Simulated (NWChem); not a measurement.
```csv
,SMILES,formula,geometry optimised at
A,[F][Ge][Br],"GeBrF, singlet",PBE-D3(BJ)/def2-SVP
B,O[SiH2]/C=C/Cl,C2H5ClOSi,PBE0/def2-SVP
C,N#CCC[SiH3],C3H7NSi,PBE0/def2-SVP
D,O=S(=O)(O)c1cscn1,C3H3NO3S2,PBE-D3(BJ)/def2-SVP
```

Problem. Rank by dipole moment, lowest first, as NWChem gives it at PW91/def2-SVP. Flexible species stand in one conformer each, which need not be the lowest.

Solution. B (1.20 D), A (1.98 D), C (3.72 D), D (6.39 D)
